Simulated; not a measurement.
Relaxation of [H3OSi]+ (intended: SMILES [OH+]=[SiH2]; bond O1-H3 stretched by 0.9 A). Method: PBE/def2-TZVP, restricted.

Input:
```yaml
crystal:
  periodic: [false, false, false]
  atoms:
    - { symbol: O, position_ang: [0.7757, -0.385, -0.0318] }
    - { symbol: Si, position_ang: [-0.7171, 0.0504, 0.0115] }
    - { symbol: H, position_ang: [2.5952, 0.011, -0.032] }
    - { symbol: H, position_ang: [-1.0942, 1.449, 0.093] }
    - { symbol: H, position_ang: [-1.5597, -1.1255, -0.0409] }
basis:
  gaussian: { orbitals: def2-TZVP }
hamiltonian:
  xc: pbe
total_charge: 1
magnetization:
  spin_polarized: false
relax:
  f_tol: 0.004
  max_steps: 150
  escape_saddle: false
```

Output:

```
[...]
mean field -9957.57978650 eV, -365.9343076638 hartree, gradient 5.2e-6 eV, S^2 0.000000; 0 other end points of the search recorded, 0 dependent functions left out
the calculation of the forces begins
reference -9957.57982303 eV, -365.9343090063 hartree; 12, 12 occupied and 74, 74 virtual orbitals, 535 factors
relax step   2: F+E_penalty+E_count = -9957.57978650 eV  Δ(F+E_penalty+E_count) = -1.264e0 eV  max|allowed force component| = 4.882e0 eV/Å  Δτ_max = 0.1950 Å  (28 SCF iters, accepted)
these checks for a lower state are left out or cut short: starts, cluster_reference, orbital_swaps, neighbouring_geometries, increment
integrals: 0.02 GiB planned
535 factors; their error is unknown
mean field: 0.16 GiB planned
mean field evaluation 32: about -9959.2412 eV, gradient 8.6e-2 eV
mean field -9959.24117682 eV, -365.9953626322 hartree, gradient 1.7e-5 eV, S^2 0.000000; 0 other end points of the search recorded, 0 dependent functions left out
the calculation of the forces begins
reference -9959.24121119 eV, -365.9953638951 hartree; 12, 12 occupied and 74, 74 virtual orbitals, 535 factors
relax step   3: F+E_penalty+E_count = -9959.24117682 eV  Δ(F+E_penalty+E_count) = -1.661e0 eV  max|allowed force component| = 5.532e0 eV/Å  Δτ_max = 0.1946 Å  (32 SCF iters, accepted)
these checks for a lower state are left out or cut short: starts, cluster_reference, orbital_swaps, neighbouring_geometries, increment
integrals: 0.02 GiB planned
535 factors; their error is unknown
mean field: 0.16 GiB planned
mean field -9960.25098631 eV, -366.0324724462 hartree, gradient 1.0e-5 eV, S^2 0.000000; 0 other end points of the search recorded, 0 dependent functions left out
the calculation of the forces begins
reference -9960.25102010 eV, -366.0324736882 hartree; 12, 12 occupied and 74, 74 virtual orbitals, 535 factors
relax step   4: F+E_penalty+E_count = -9960.25098631 eV  Δ(F+E_penalty+E_count) = -1.010e0 eV  max|allowed force component| = 3.162e0 eV/Å  Δτ_max = 0.1964 Å  (26 SCF iters, accepted)
these checks for a lower state are left out or cut short: starts, cluster_reference, orbital_swaps, neighbouring_geometries, increment
integrals: 0.02 GiB planned
535 factors; their error is unknown
mean field: 0.16 GiB planned
mean field -9960.15044255 eV, -366.0287775314 hartree, gradient 2.1e-5 eV, S^2 0.000000; 0 other end points of the search recorded, 0 dependent functions left out
the calculation of the forces begins
reference -9960.15047521 eV, -366.0287787315 hartree; 12, 12 occupied and 74, 74 virtual orbitals, 535 factors
relax step   5: F+E_penalty+E_count = -9960.15044255 eV  Δ(F+E_penalty+E_count) = +1.005e-1 eV  max|allowed force component| = 6.237e0 eV/Å  Δτ_max = 0.1920 Å  (32 SCF iters, rejected (line search))
these checks for a lower state are left out or cut short: starts, cluster_reference, orbital_swaps, neighbouring_geometries, increment
integrals: 0.02 GiB planned
535 factors; their error is unknown
mean field: 0.16 GiB planned
mean field -9960.44289989 eV, -366.0395251403 hartree, gradient 7.7e-6 eV, S^2 0.000000; 0 other end points of the search recorded, 0 dependent functions left out
the calculation of the forces begins
reference -9960.44293329 eV, -366.0395263676 hartree; 12, 12 occupied and 74, 74 virtual orbitals, 535 factors
relax step   6: F+E_penalty+E_count = -9960.44289989 eV  Δ(F+E_penalty+E_count) = -1.919e-1 eV  max|allowed force component| = 7.989e-1 eV/Å  Δτ_max = 0.0935 Å  (26 SCF iters, accepted)
these checks for a lower state are left out or cut short: starts, cluster_reference, orbital_swaps, neighbouring_geometries, increment
integrals: 0.02 GiB planned
535 factors; their error is unknown
mean field: 0.16 GiB planned
mean field evaluation 64: about -9960.4638 eV, gradient 2.4e-5 eV
mean field -9960.46377403 eV, -366.0402922509 hartree, gradient 2.4e-5 eV, S^2 0.000000; 0 other end points of the search recorded, 0 dependent functions left out
the calculation of the forces begins
reference -9960.46380728 eV, -366.0402934728 hartree; 12, 12 occupied and 74, 74 virtual orbitals, 535 factors
relax step   7: F+E_penalty+E_count = -9960.46377403 eV  Δ(F+E_penalty+E_count) = -2.087e-2 eV  max|allowed force component| = 4.234e-1 eV/Å  Δτ_max = 0.0481 Å  (26 SCF iters, accepted)
these checks for a lower state are left out or cut short: starts, cluster_reference, orbital_swaps, neighbouring_geometries, increment
integrals: 0.02 GiB planned
535 factors; their error is unknown
mean field: 0.16 GiB planned
mean field -9960.48491024 eV, -366.0410689922 hartree, gradient 1.1e-5 eV, S^2 0.000000; 0 other end points of the search recorded, 0 dependent functions left out
the calculation of the forces begins
reference -9960.48494349 eV, -366.0410702140 hartree; 12, 12 occupied and 74, 74 virtual orbitals, 535 factors
relax step   8: F+E_penalty+E_count = -9960.48491024 eV  Δ(F+E_penalty+E_count) = -2.114e-2 eV  max|allowed force component| = 2.114e-1 eV/Å  Δτ_max = 0.0663 Å  (26 SCF iters, accepted)
these checks for a lower state are left out or cut short: starts, cluster_reference, orbital_swaps, neighbouring_geometries, increment
integrals: 0.02 GiB planned
535 factors; their error is unknown
mean field: 0.16 GiB planned
mean field -9960.48516069 eV, -366.0410781959 hartree, gradient 1.1e-5 eV, S^2 0.000000; 0 other end points of the search recorded, 0 dependent functions left out
the calculation of the forces begins
reference -9960.48519387 eV, -366.0410794152 hartree; 12, 12 occupied and 74, 74 virtual orbitals, 535 factors
relax step   9: F+E_penalty+E_count = -9960.48516069 eV  Δ(F+E_penalty+E_count) = -2.504e-4 eV  max|allowed force component| = 4.888e-1 eV/Å  Δτ_max = 0.0925 Å  (26 SCF iters, accepted)
these checks for a lower state are left out or cut short: starts, cluster_reference, orbital_swaps, neighbouring_geometries, increment
integrals: 0.02 GiB planned
535 factors; their error is unknown
mean field: 0.16 GiB planned
mean field -9960.49196195 eV, -366.0413281379 hartree, gradient 1.1e-5 eV, S^2 0.000000; 0 other end points of the search recorded, 0 dependent functions left out
the calculation of the forces begins
reference -9960.49199515 eV, -366.0413293580 hartree; 12, 12 occupied and 74, 74 virtual orbitals, 535 factors
relax step  10: F+E_penalty+E_count = -9960.49196195 eV  Δ(F+E_penalty+E_count) = -6.801e-3 eV  max|allowed force component| = 3.618e-2 eV/Å  Δτ_max = 0.0318 Å  (26 SCF iters, accepted)
these checks for a lower state are left out or cut short: starts, cluster_reference, orbital_swaps, neighbouring_geometries, increment
integrals: 0.02 GiB planned
535 factors; their error is unknown
mean field: 0.16 GiB planned
mean field -9960.49208939 eV, -366.0413328211 hartree, gradient 2.6e-5 eV, S^2 0.000000; 0 other end points of the search recorded, 0 dependent functions left out
the calculation of the forces begins
reference -9960.49212260 eV, -366.0413340415 hartree; 12, 12 occupied and 74, 74 virtual orbitals, 535 factors
relax step  11: F+E_penalty+E_count = -9960.49208939 eV  Δ(F+E_penalty+E_count) = -1.274e-4 eV  max|allowed force component| = 2.128e-2 eV/Å  Δτ_max = 0.0063 Å  (27 SCF iters, accepted)
these checks for a lower state are left out or cut short: starts, cluster_reference, orbital_swaps, neighbouring_geometries, increment
integrals: 0.02 GiB planned
535 factors; their error is unknown
mean field: 0.16 GiB planned
mean field evaluation 96: about -9960.4921 eV, gradient 1.6e-5 eV
mean field -9960.49209357 eV, -366.0413329745 hartree, gradient 7.9e-5 eV, S^2 0.000000; 0 other end points of the search recorded, 0 dependent functions left out
the calculation of the forces begins
reference -9960.49212678 eV, -366.0413341950 hartree; 12, 12 occupied and 74, 74 virtual orbitals, 535 factors
relax step  12: F+E_penalty+E_count = -9960.49209357 eV  Δ(F+E_penalty+E_count) = -4.175e-6 eV  max|allowed force component| = 6.319e-4 eV/Å  Δτ_max = 0.0003 Å  (16 SCF iters, accepted)
integrals: 0.02 GiB planned
535 factors; their error is unknown
mean field: 0.16 GiB planned
mean field -9960.49209357 eV, -366.0413329745 hartree, gradient 7.9e-5 eV, S^2 0.000000; 1 other end points of the search recorded, 0 dependent functions left out
the calculation of the forces begins
reference -9960.49212678 eV, -366.0413341950 hartree; 12, 12 occupied and 74, 74 virtual orbitals, 535 factors
Total energy: -9960.49212678 eV, -366.0413341950 hartree
Atom 0 at     1.013583    -0.450375    -0.037587 Å, force     0.000632    -0.000109     0.000107 eV/Å
Atom 1 at    -0.503226     0.008698     0.006925 Å, force    -0.000093     0.000124    -0.000234 eV/Å
Atom 2 at     1.807432     0.119939    -0.016714 Å, force    -0.000006    -0.000010    -0.000038 eV/Å
Atom 3 at    -0.866978     1.443973     0.089658 Å, force    -0.000240    -0.000202     0.000085 eV/Å
Atom 4 at    -1.450911    -1.122335    -0.042482 Å, force    -0.000293     0.000198     0.000080 eV/Å
Dipole moment:    -0.217429     0.352955     0.022041 e Å
```

Vibrations at the relaxed geometry, end of the output:

```
integrals: 0.02 GiB planned
535 factors; their error is unknown
mean field: 0.16 GiB planned
mean field -9960.49209276 eV, -366.0413329449 hartree, gradient 2.4e-6 eV, S^2 0.000000; 0 other end points of the search recorded, 0 dependent functions left out
the calculation of the forces begins
reference -9960.49212610 eV, -366.0413341702 hartree; 12, 12 occupied and 74, 74 virtual orbitals, 535 factors
Total energy: -9960.49212907 eV, -366.0413342793 hartree
Atom 0 at     1.013583    -0.450375    -0.037587 Å, force     0.000646    -0.000039     0.000112 eV/Å
Atom 1 at    -0.503225     0.008698     0.006925 Å, force    -0.000138     0.000054    -0.000237 eV/Å
Atom 2 at     1.807432     0.119939    -0.016714 Å, force    -0.000006    -0.000033    -0.000041 eV/Å
Atom 3 at    -0.866978     1.443973     0.089658 Å, force    -0.000207    -0.000183     0.000086 eV/Å
Atom 4 at    -1.450911    -1.122335    -0.042482 Å, force    -0.000295     0.000201     0.000080 eV/Å
Dipole moment:    -0.217430     0.352956     0.022041 e Å
Vibrations: 571.43 598.13 688.77 736.32 897.58 1046.67 2219.24 2300.06 3671.80 cm⁻¹, zero-point energy 0.789160 eV
```

Outcome: the intended bonds are there; minimum. Bonds are judged by distance (1.2 times the sum of covalent radii, 1.32 for bridging hydrogen, 1.5 where pieces are held stiffly; atoms across a flat four-ring of two O, N, S or halogen bridges, and doubly bridged s-block atoms, are not joined).
